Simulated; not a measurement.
Task: Coulomb parameter of the 3d shell of the manganese ion Mn3+ in the model configuration [Ar] 3d3 4s1, as a second difference U = [E(n + 0.25) + E(n - 0.25) - 2 E(n)] / (0.25)^2 with all orbitals relaxed. "Bare": the charge of the atom changes with n. "Screened": the 4s shell takes up the change at fixed total charge, which measures U(3d,3d) + U(4s,4s) - 2 U(3d,4s). Calculated with a radial shooting solver on a logarithmic mesh with Libxc functionals: scalar-relativistic Kohn-Sham, r2SCAN, spin-unpolarised, spherical densities, finite nucleus; meta-GGA in the generalised Kohn-Sham scheme; Fermi nuclear charge, rms radius 3.7057 fm. Estimate both.

Result: U(bare) = 19.345 eV, U(screened by 4s) = 4.227 eV, against the Slater integral F0(3d,3d) = 25.283 eV with frozen orbitals.

Time and hardware: 5 timed runs behind this needed 0.1 s of wall time each, on one thread (processor not recorded).
